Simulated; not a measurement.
A geometry optimisation was started from the structure below. C2H9FSi2 (intended: SMILES CC(F)([SiH3])[SiH3]), positions of C2 and Si5 exchanged.

```xyz
14

C     -0.6445    -1.2638     0.6752
C      1.6695    -0.0918    -0.3842
F     -0.6070    -0.6910    -1.6305
Si    -0.9543     1.4247    -0.0501
Si    -0.1975    -0.2573    -0.3831
H     -0.2032    -2.2616     0.4650
H     -0.3274    -0.9389     1.6900
H     -1.7507    -1.3671     0.6621
H     -0.5233     2.3727    -1.0884
H     -0.5181     1.9090     1.2683
H     -2.4204     1.3140    -0.0693
H      2.0777     0.8693    -1.4196
H      2.2764    -1.4007    -0.6675
H      2.1228     0.3825     0.9320
```
Charge 0, spin multiplicity 1.

Question: Does this structure survive relaxation with PBE0/def2-TZVP, restricted, and what comes out?

Answer: After 10 energy evaluations the energy has fallen by 916.7 kJ/mol and it ends not as the intended molecule but as the isomer that the exchange had already set up, SMILES C[Si](C)(F)[SiH3]. No atom migrates; bond lengths and angles adjust. Against the start: Newly counted as bonds: C2–H12 (1.47 → 1.09 Å), C2–H13 (1.47 → 1.09 Å), C2–H14 (1.47 → 1.09 Å). The end point (Cs): minimum.

Final geometry:
```xyz
14

C     -0.6317    -1.5554     0.8127
C      1.8092    -0.1456    -0.4293
F     -0.5000    -0.7982    -1.8887
Si    -1.0743     1.7991    -0.0689
Si    -0.0488    -0.2888    -0.4238
H     -0.1716    -2.5271     0.6127
H     -0.3620    -1.2558     1.8292
H     -1.7164    -1.6776     0.7734
H     -0.6518     2.7884    -1.0984
H     -0.6854     2.3312     1.2687
H     -2.5584     1.6841    -0.1047
H      2.1505     0.5549    -1.1946
H      2.2684    -1.1181    -0.6280
H      2.1723     0.2088     0.5394
```

The intended structure (SMILES CC(F)([SiH3])[SiH3]) lies 302.0 kJ/mol higher at this level. Bonds are judged by distance (1.2 times the sum of covalent radii, 1.32 for bridging hydrogen, 1.5 where pieces are held stiffly; atoms across a flat four-ring of two O, N, S or halogen bridges, and doubly bridged s-block atoms, are not joined).
